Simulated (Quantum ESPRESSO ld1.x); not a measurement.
All-electron atom: Md28+ in [Xe] 4f14 5d5. Method: Dirac Kohn-Sham, relativistic LDA (MacDonald-Vosko exchange, VWN5 correlation), spin-unpolarised, spherical densities, point nucleus; open shells fill j = l - 1/2 first; computed with ld1.x of Quantum ESPRESSO 7.5.

Radial electron density D(r) = 4 pi r^2 rho(r):

r (bohr)   D(r) (e/bohr)
0.0009653          37.70
0.001257           50.75
0.001637           67.11
0.002131           86.72
0.002775           108.7
0.003613           131.2
0.004705           150.8
0.006127           163.2
0.007978           165.1
0.01039            156.8
0.01353            145.6
0.01761            144.5
0.02293            162.6
0.02986            189.8
0.03889            198.7
0.05063            177.9
0.06593            162.7
0.08585            184.2
0.1118             194.5
0.1456             151.2
0.1895             127.8
0.2468             145.9
0.3214             115.7
0.4185             62.09
0.5449             41.93
0.7096             24.16
0.9239             6.134
1.203             0.5241
1.567            0.01163

D(r) has 4 maxima, at r = 0.00731, 0.0368, 0.104, 0.251 bohr, and minima at 0.0157, 0.0644, 0.182 bohr, inside which lie 2.12, 10.74, 30.27 electrons.

Cost: the calculation behind this took 0.82 s of wall time on one thread of Intel Xeon at 2.6 GHz. The host was shared with other jobs.
